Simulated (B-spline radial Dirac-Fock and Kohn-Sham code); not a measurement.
# Elastic scattering of 303 eV electrons by neutral curium

These are calculated numbers from a radial finite-basis atomic code; the model is relativistic (Dirac) partial waves in the static field of the Dirac-Fock atom with Furness-McCarthy exchange, without polarisation or absorption potentials.

```tsv
θ (°)	dσ/dΩ (a₀²/sr)	Sherman function
5	107	-0.003
10	27.7	-0.012
15	7.99	-0.012
20	5.98	0.026
25	5.63	0.057
30	4.27	0.083
35	2.35	0.120
40	0.777	0.181
45	0.127	-0.073
50	0.345	-0.355
55	0.970	-0.181
60	1.48	-0.114
65	1.58	-0.077
70	1.26	-0.045
75	0.739	-0.001
80	0.287	0.112
85	0.0628	0.618
90	0.0683	0.346
95	0.190	-0.016
100	0.291	-0.105
105	0.297	-0.170
110	0.225	-0.262
115	0.152	-0.370
120	0.147	-0.303
125	0.223	-0.130
130	0.325	-0.041
135	0.370	-0.004
140	0.307	0.018
145	0.159	0.042
150	0.0241	0.148
155	0.0264	-0.063
160	0.247	-0.027
165	0.668	-0.014
170	1.17	-0.008
175	1.58	-0.003
```

The total elastic cross section is 19.2 a₀², the first transport cross section 5.07 a₀² and the second, weighted with (3/2) sin²θ, 7.28 a₀². The mean deflection is ⟨1 − cos θ⟩ = 0.263, and 8.3 % of the collisions scatter beyond 90°.

On this grid of angles the cross section has minima near 45°, 85°, 120°, 150°, from interference among the few low partial waves with large phase shifts.

Phase shifts modulo π (rad) for κ = −1 to −5: 1.522, -0.956, -0.338, -0.073, -0.103.
